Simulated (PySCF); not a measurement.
## Electron correlation in S (sulfur, neutral)

[Ne] 3s1 3p5, high-spin 3P determinant (an excited configuration). All numbers are calculated (PySCF 2.14, no relativity, point nucleus, in def2-QZVPPD). Frozen: [Ne]; 6 electrons correlated.

```tsv
level	correlation energy (mhartree)
CCSD	-222.42
(T)	-26.02
CCSD(T)	-248.44
```

Diagnostics: T1 = 0.032, D1 = 0.0731, largest double amplitude 0.178.

Question: Is a single reference adequate?

Answer: Not fully. T1 exceeds 0.03, a sign that the reference determinant is poor. A double-excitation amplitude exceeds 0.15, a sign of near-degeneracy.
